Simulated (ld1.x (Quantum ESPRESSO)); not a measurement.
**Building the PAW potential for promethium (Pm) (LDA (PZ), scalar-relativistic).**

The input file (ld1.x (Quantum ESPRESSO) 7.5):

```
&input
   title='Pm', zed=61., rel=1, dft='PZ', iswitch=3,
   config='[Xe] 4f4 5d1 6s2 6p0',
   nld=4, rlderiv=3.20, eminld=-5.0, emaxld=5.0, deld=0.02
 /
 &inputp
   pseudotype=3, lpaw=.true., tm=.true., lloc=-1, rcloc=2.25,
   nlcc=.true., new_core_ps=.true., rcore=0.65,
   which_augfun='PSQ', rmatch_augfun_nc=.true.,
   file_pseudopw='Pm.UPF', file_wfcaegen='ae.wfc', file_wfcncgen='nc.wfc', file_beta='beta', file_chi='chi', file_wfcusgen='us.wfc'
 /
8
5S  1  0   2.00   0.00  2.05  2.50  0.0
6S  2  0   2.00   0.00  2.05  2.50  0.0
5P  2  1   6.00   0.00  2.20  2.55  0.0
6P  3  1   0.00   0.00  2.20  2.55  0.0
5D  3  2   1.00   0.00  2.75  2.95  0.0
5D  3  2   0.00   2.75  2.75  2.95  0.0
4F  4  3   4.00   0.00  0.90  1.10  0.0
4F  4  3   0.00   2.40  0.90  1.10  0.0
 &test
   configts(1)='4f4 5s2 5p6 5d1 6s2 6p0'
 /
```

Command:

```bash
ld1.x < Pm.in > Pm.out
```

Resulting log (shortened: banner, matrices, multipoles, cross overlaps and the repeated all-electron block are left out):

```
[... start of the log left out ...]
     s(6P/6P) =  1.000000  <r> =   5.6667  <r2> =   36.8532  r(max) =   4.7191

     ------------------------ End of All-electron run ------------------------

     --------------------- Generating PAW atomic setup --------------------

      Generating local potential from pseudized AE potential:
      Matching radius rcloc =   2.2500

      Local pseudo, rcloc= 2.257 Estimated cut-off energy=     4.90 Ry

      Computing core charge for nlcc:

       r > 0.65 : true rho core
      Core charge pseudized with two Bessel functions
      Integrated core pseudo-charge :  23.82
      Wfc-us  5S rcutus= 2.495  Estimated cut-off energy=     9.10 Ry
      Wfc-us  6S rcutus= 2.495  Estimated cut-off energy=    18.52 Ry
      Wfc-us  5P rcutus= 2.558  Estimated cut-off energy=    13.03 Ry
      Wfc-us  6P rcutus= 2.558  Estimated cut-off energy=    23.96 Ry
      Wfc-us  5D rcutus= 2.972  Estimated cut-off energy=    12.98 Ry
      Wfc-us  5D rcutus= 2.972  Estimated cut-off energy=    12.37 Ry
      Wfc-us  4F rcutus= 1.093  Estimated cut-off energy=   131.17 Ry
      Wfc-us  4F rcutus= 1.093  Estimated cut-off energy=   167.86 Ry

     Required augmentation: PSQ   radius:    2.950000

     Q pseudized with Bessel functions
     Expected ecutrho=     717.5116 due to l1=  3   l2=  3

 %%%%%%%%%%%%%%%%%%%%%%%%%%%%%%%%%%%%%%%%%%%%%%%%%%%%%%%%%%%%%%%%%%%%%%%%%%%%%%
     Error in routine new_paw_hamiltonian (1):
     negative rho
 %%%%%%%%%%%%%%%%%%%%%%%%%%%%%%%%%%%%%%%%%%%%%%%%%%%%%%%%%%%%%%%%%%%%%%%%%%%%%%

     stopping ...
```

The run stopped because the spherical valence density built from the smooth waves and the augmentation charge turned negative at some radius.

The run took about 0.26 s on one core of a shared server CPU.
